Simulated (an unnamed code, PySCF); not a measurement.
The unnamed code was given this input:
Unnamed-code input:
```yaml
crystal:
  periodic: [false, false, false]
  atoms:
    - {symbol: C, position_ang: [-1.67732196, -0.50074772, -0.65125544]}
    - {symbol: N, position_ang: [-0.57422778, -0.00792134, 0.14175086]}
    - {symbol: C, position_ang: [-0.86869143, 0.33280828, 1.51208061]}
    - {symbol: C, position_ang: [0.67424499, -0.00386145, -0.38905005]}
    - {symbol: C, position_ang: [1.78455202, 0.44966916, 0.53412904]}
    - {symbol: O, position_ang: [0.88585823, -0.33651426, -1.53961564]}
    - {symbol: H, position_ang: [-2.44944444, 0.26546260, -0.74932265]}
    - {symbol: H, position_ang: [-1.29193779, -0.75297076, -1.63723256]}
    - {symbol: H, position_ang: [-2.11223673, -1.39244003, -0.19336541]}
    - {symbol: H, position_ang: [-0.34513720, 1.23939610, 1.81400081]}
    - {symbol: H, position_ang: [-0.59346284, -0.47578459, 2.19769932]}
    - {symbol: H, position_ang: [-1.93881019, 0.51078421, 1.60496050]}
    - {symbol: H, position_ang: [2.72960926, 0.32720761, 0.01256754]}
    - {symbol: H, position_ang: [1.66052237, 1.49927813, 0.79283406]}
    - {symbol: H, position_ang: [1.79692460, -0.14057928, 1.44710246]}
basis:
  gaussian:
    orbitals: STO-3G
hamiltonian:
  xc: pbe0
accuracy: high
```

Question: Convert this to an input for PySCF.

Answer: One answer among several that fit: 
```python
from pyscf import gto, scf, dft

mol = gto.M(
    atom='''
C    -1.67732196   -0.50074772   -0.65125544
N    -0.57422778   -0.00792134    0.14175086
C    -0.86869143    0.33280828    1.51208061
C     0.67424499   -0.00386145   -0.38905005
C     1.78455202    0.44966916    0.53412904
O     0.88585823   -0.33651426   -1.53961564
H    -2.44944444    0.26546260   -0.74932265
H    -1.29193779   -0.75297076   -1.63723256
H    -2.11223673   -1.39244003   -0.19336541
H    -0.34513720    1.23939610    1.81400081
H    -0.59346284   -0.47578459    2.19769932
H    -1.93881019    0.51078421    1.60496050
H     2.72960926    0.32720761    0.01256754
H     1.66052237    1.49927813    0.79283406
H     1.79692460   -0.14057928    1.44710246
''',
    basis='sto-3g',
    verbose=3,
)

mf = dft.RKS(mol)
mf.xc = 'pbe0'
mf.grids.atom_grid = (99, 590)
mf.grids.prune = None
mf.kernel()
```

Both were run: the unnamed code gave -283.852421 Eh and PySCF -283.852422 Eh, 0.000 mEh apart.
